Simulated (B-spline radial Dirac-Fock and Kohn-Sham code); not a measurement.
# What relativity does to the binding energies of Cm⁶⁴⁺

System: the Cm⁶⁴⁺ ion in the configuration [Ar] 3d10 4s2 4p2.

Both columns are ΔSCF binding energies of the configuration average from an atomic code on a B-spline grid: non-relativistic Hartree-Fock with a point nucleus, and Dirac-Fock with a finite nucleus and the Coulomb interaction alone, averaged over the two j levels with weights 2j+1.

```
shell  Hartree-Fock (eV)  Dirac-Fock (eV)  shift (eV)  shift (%)
   1s           114374.3         133195.7   +18821.36     +16.46
   2s            23381.1          28691.2    +5310.05     +22.71
   2p            22765.2          24655.8    +1890.65      +8.30
   3s             8714.6          10193.8    +1479.22     +16.97
   3p             8422.7           9034.6     +611.87      +7.26
   3d             7902.4           7937.7      +35.33      +0.45
   4s             4418.5           4966.1     +547.60     +12.39
   4p             4296.0           4539.8     +243.82      +5.68
```

Relativity binds 1s, 2s, 2p, 3s, 3p, 3d, 4s, 4p more strongly, among those listed most of all 2s in relative terms.

Values without a named source are computed, but for edge energies of neutral atoms, which are taken from tables.
